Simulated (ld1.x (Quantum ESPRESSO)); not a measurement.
## Configuration tests for americium (Am) (TM semilocal)

- Element: Am (Z = 95)
- Generator: ld1.x (Quantum ESPRESSO) 7.5
- Type: norm-conserving Troullier–Martins (semilocal form)
- Functional: PBE
- Relativity: scalar-relativistic
- Frozen core: [Xe] 4f14
- Valence charge: 27
- Reference configuration: 5d10 5f7 6s2 6p6 6d0.5 7s1.5 7p0
- Partial waves: 6s (bound): rc 1.75 bohr; 6p (bound): rc 2.85 bohr; 5d (bound): rc 1.45 bohr; 5f (bound): rc 1.60 bohr
- Local potential: the f channel
- Core correction: Bessel-smoothed model core, default radius (core density twice the valence density)

Occupied shells without a wave of their own: 6d, 7s. They enter only through the test configuration that unscreens the potential, and ld1.x also counts them in the model core charge.

Energies are relative to the spin-unpolarised reference configuration 5d10 5f7 6s2 6p6 6d0.5 7s1.5 7p0; without spin polarisation the order of configurations can differ from experiment.

ld1.x takes every shell without a wave as core, so the model core holds the 6d, 7s electrons as well and exchange and correlation see them twice. This cancels in the reference configuration, but the file is broken for other ones, and its errors say nothing about a proper core correction.

```
         valence configuration  charge  ΔE all-electron (eV)  error AE − PS (meV)
  5d10 5f7 6s2 6p6 6d0 7s2 7p0       0                -1.356                  +69
  5d10 5f7 6s2 6p6 6d0 7s1 7p0      +1                 5.036                 -314
  5d10 5f7 6s2 6p6 6d0 7s0 7p0      +2                16.912                -1088
  5d10 5f7 6s1 6p6 6d0 7s2 7p0      +1                54.672                  +75
  5d10 5f5 6s2 6p6 6d0 7s0 7p0      +4                76.635                -1612
  5d10 5f7 6s2 6p6 6d1 7s1 7p0       0                 1.364                  -72
5d10 5f7 6s2 6p6 6d0 7s1.5 7p0    +0.5                 1.195                  -74
```

Levels in the configuration 5d10 5f5 6s2 6p6 6d0 7s0 7p0:

| level | all-electron (eV) | pseudo (eV) |
| --- | --- | --- |
| 5d | -155.800 | -155.642 |
| 5f | -44.651 | -44.622 |
| 6s | -92.300 | -92.439 |
| 6p | -62.066 | -62.535 |

These tests converged, but a pseudo level misses the all-electron one widely, so the file describes the atom poorly there or has found another state: 5d10 5f5 6s2 6p6 6d0 7s0 7p0: empty 7p by 16.9 eV.

Run time: the run behind this took 2.1 s of wall time on one thread (processor not recorded).
